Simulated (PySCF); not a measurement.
Compound: C3H7ClSi.
Atom-mapped SMILES: `[CH2:1]=[CH:2][SiH2:3][CH2:4][Cl:5]` (hydrogens: H6, H7 on C1; H8 on C2; H9, H10 on Si3; H11, H12 on C4)

Method: PBE0-D3(BJ)/def2-SVP geometry optimisation, gas phase (PySCF); density fitting, grid level 1; the optimiser is geomeTRIC in internal coordinates, started from a GFN2-xTB structure with every atom displaced at random (about 0.01 Å).

Step 0: E = -23604.6847 eV
```
atom  x, y, z in Å  |  force x, y, z in eV/Å
C1      0.7742    0.3295    2.2209   -1.742  -0.057  -0.948
C2      2.0128    0.6151    2.5122    2.102   0.433   0.021
Si3     3.3397    1.0277    1.2528    1.059  -0.755   1.533
C4      4.9356   -0.0183    1.6999   -2.398   0.198   0.809
Cl5     5.4967    0.4629    3.3026    0.252   0.249   0.627
H6      0.3986    0.3638    1.1942   -0.014  -0.130  -0.135
H7      0.0253    0.1224    2.9679   -0.405  -0.224   0.524
H8      2.3280    0.6080    3.5536    0.118   0.001   0.351
H9      2.9639    0.6639   -0.0825   -0.493  -0.204  -1.157
H10     3.7434    2.4380    1.3517    0.081   0.441  -0.073
H11     5.7152    0.1344    1.0174    1.505   0.257  -1.356
H12     4.7012   -1.0842    1.7660   -0.064  -0.211  -0.196
```

Step 1: E = -23604.8723 eV
```
atom  x, y, z in Å  |  force x, y, z in eV/Å
C1      0.7693    0.3136    2.2086    0.249   0.044   0.226
C2      2.0241    0.6747    2.5124   -0.117  -0.032   0.115
Si3     3.3856    1.0371    1.2932   -0.199  -0.061  -0.174
C4      4.8970   -0.0330    1.7153    0.460   0.319  -0.140
Cl5     5.5027    0.3789    3.3734   -0.176  -0.087  -0.372
H6      0.4283    0.2252    1.1770   -0.072  -0.032  -0.197
H7      0.0314    0.0844    2.9880    0.020   0.041  -0.060
H8      2.3021    0.7431    3.5727   -0.036  -0.012   0.031
H9      2.9047    0.7127   -0.0989    0.111  -0.013   0.154
H10     3.7930    2.4745    1.3246    0.059  -0.032   0.044
H11     5.7240    0.1593    0.9954   -0.258  -0.098   0.330
H12     4.6723   -1.1075    1.6950   -0.041  -0.036   0.043
```

Step 2: E = -23604.8866 eV
```
atom  x, y, z in Å  |  force x, y, z in eV/Å
C1      0.7942    0.3160    2.2003   -0.039   0.001   0.112
C2      2.0317    0.6752    2.5589    0.071  -0.009  -0.123
Si3     3.3684    1.0300    1.3074    0.000   0.016   0.022
C4      4.8899   -0.0266    1.6988    0.191   0.058  -0.037
Cl5     5.4983    0.3911    3.3382   -0.043  -0.011  -0.052
H6      0.4990    0.2245    1.1483   -0.006  -0.001   0.022
H7      0.0179    0.0993    2.9424   -0.032  -0.015  -0.012
H8      2.2916    0.7459    3.6242   -0.075   0.008  -0.039
H9      2.8816    0.6900   -0.0693   -0.018  -0.010   0.041
H10     3.7904    2.4625    1.3311    0.024   0.005   0.011
H11     5.7083    0.1571    0.9834   -0.049  -0.035   0.062
H12     4.6630   -1.1021    1.6930   -0.025  -0.006  -0.008
```

Problem. Estimate the geometry and energy of step 3. (The exact step hangs on the optimiser's Hessian estimate; all steps are aligned on step 2, rigid shifts and turns removed.)

Solution. E = -23604.8891 eV, largest force 0.113 eV/Å
```
atom  x, y, z in Å  |  force x, y, z in eV/Å
C1      0.7791    0.3130    2.2115   -0.010   0.007  -0.113
C2      2.0257    0.6717    2.5370    0.056  -0.004   0.041
Si3     3.3776    1.0309    1.3004   -0.031  -0.007  -0.005
C4      4.9022   -0.0227    1.6943   -0.022  -0.040   0.031
Cl5     5.4820    0.3837    3.3409    0.019   0.016   0.064
H6      0.4613    0.2111    1.1660   -0.003   0.000   0.042
H7      0.0153    0.1076    2.9697    0.002  -0.009   0.005
H8      2.2826    0.7491    3.6014    0.009   0.024   0.015
H9      2.9027    0.6937   -0.0774   -0.032  -0.005  -0.027
H10     3.8052    2.4618    1.3372   -0.010   0.003   0.015
H11     5.7286    0.1614    0.9952    0.031   0.010  -0.048
H12     4.6722   -1.0981    1.6805   -0.009   0.004  -0.020
```

The energy changes by -0.0025 eV. The first-order estimate −F·Δx gives -0.0083 eV and the mean of the old and new forces, exact on a quadratic surface, -0.0026 eV. The step makes an angle of 71° with the force vector and moves no atom by more than 0.044 Å.

The cost below is that of the whole optimisation. On one thread, Arm Neoverse V2 (aarch64), shared host with 96 logical CPUs at a one-minute load of 85, this took 30 s and 0.46 GiB of memory at its peak.
